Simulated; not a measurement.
C4H12O4Ti (`C[O][Ti]([O]C)([O]C)[O]C`) from Hartree–Fock to CCSD(T)

Cartesian coordinates in Å:
```
C 2.927 -0.277 0.785
O 1.568 -0.547 0.668
Ti 0.000 0.000 0.000
O 0.293 1.386 -1.096
C -0.070 2.686 -1.430
O -1.104 0.524 1.309
C -2.268 0.243 2.015
O -0.758 -1.362 -0.882
C -0.589 -2.652 -1.371
H 3.509 -1.183 0.585
H 3.242 0.499 0.078
H 3.162 0.063 1.800
H 0.826 3.299 -1.581
H -0.674 3.148 -0.640
H -0.650 2.694 -2.359
H -2.874 1.150 2.118
H -2.026 -0.122 3.019
H -2.870 -0.518 1.504
H -1.462 -3.265 -1.122
H -0.482 -2.637 -2.461
H 0.300 -3.129 -0.941
```

The species carries charge 0 and has multiplicity 1. Correlated methods include outer-core shells of Ti, which these sets cover unevenly. Scalar relativity is left out up to krypton. All single points use the PBE0-D4/def2-TZVP geometry. It is one conformer, not always the lowest. Frozen core, restricted reference.

| basis | HF (Eh) | MP2 corr. |
| --- | --- | --- |
| def2-SVP | -1306.01365 | -1.63048 |
| def2-TZVPP | -1306.67526 | -2.08519 |
| def2-QZVPP | -1306.71227 | -2.24065 |

Question: Estimate the CCSD correlation energy and the (T) correction in each basis where they were run (hartree).

Answer: 
```tsv
basis	CCSD corr.	(T)
def2-SVP	-1.69330	-0.06191
def2-TZVPP	-2.12826	-0.09820
```

Wall-clock times of runs on this molecule (21 atoms): PBE0-D4/def2-TZVPP single point, 2.5 s; CCSD(T)/def2-SVP single point, 3.6 s; PBE0-D4/def2-QZVPP single point, 3.8 s; MP2/def2-QZVPP single point, 6.5 s; PBE0-D4/def2-TZVP relaxation, 30 s; CCSD(T)/def2-TZVPP single point, 55 s. They ran on one NVIDIA H100 GPU, with 4 threads of AMD EPYC 7R13. The hosts and some GPUs were shared, and the program was a development build.
